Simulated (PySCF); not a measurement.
Isomers of C5H16N2Si2, one conformer each; single-point electronic energies without zero-point terms and without any empirical dispersion term.

Computed with PySCF at PBE0/pcSseg-1, non-relativistic, each on one gas-phase PBE0-D3(BJ)/def2-SVP geometry that isn't relaxed in the solvent. The solvent is an IEF-PCM continuum (van der Waals radii × 1.2). Specific hydrogen bonds and non-electrostatic terms are outside this model.

| isomer | relative energy, gas (kcal/mol) | dipole (D) |
| --- | --- | --- |
| `CCC[Si@H]1N[Si@@H](CC)N1` | 0.0 | 0.80 |
| `CCC(C)(C)N1[SiH2]N[SiH2]1` | 21.0 | 0.16 |
| `C[C@@H]1C[SiH2]N[Si@H]1N(C)C` | 21.1 | 0.97 |

How do the relative energies look in tetrahydrofuran (ε = 7.426)?

```tsv
isomer	relative energy, solvent (kcal/mol)	E(solvent) − E(gas) (kcal/mol)	dipole in solvent (D)
`CCC[Si@H]1N[Si@@H](CC)N1`	0.0	-3.0	1.02
`CCC(C)(C)N1[SiH2]N[SiH2]1`	22.0	-2.0	0.24
`C[C@@H]1C[SiH2]N[Si@H]1N(C)C`	22.3	-1.8	1.17
```

The order is unchanged. Conformers: `[CH3:1][CH2:2][CH2:3][Si@H:4]1[NH:5][Si@@H:6]([CH2:7][CH3:8])[NH:9]1` with C1–C2–C3–Si4 179°, C2–C3–Si4–N5 65°, N5–Si6–C7–C8 166°; `[CH3:1][CH2:2][C:3]([CH3:4])([CH3:5])[N:6]1[SiH2:7][NH:8][SiH2:9]1` with C1–C2–C3–C4 -179°, C2–C3–N6–Si7 49°; `[CH3:1][C@@H:2]1[CH2:3][SiH2:4][NH:5][Si@H:6]1[N:7]([CH3:8])[CH3:9]` with N5–Si6–N7–C8 49°, C1–C2–C3–Si4 -165°, C2–C3–Si4–N5 29°, C3–Si4–N5–Si6 -9°, Si4–N5–Si6–N7 -132°. `CCC[Si@H]1N[Si@@H](CC)N1` gains most from the continuum, while `C[C@@H]1C[SiH2]N[Si@H]1N(C)C` has the largest gas-phase dipole. The gains span 1.2 kcal/mol, the gas-phase energies 21.1 kcal/mol.

Timing: 6 timed runs behind this (PBE0/pcSseg-1 NMR shielding; inputs of 25 atoms) took 53 s to 2.2 min of wall time each (median 67 s), on one thread of various AMD EPYC and Arm Neoverse processors (where recorded). Some hosts were shared with other jobs, which can slow a run.
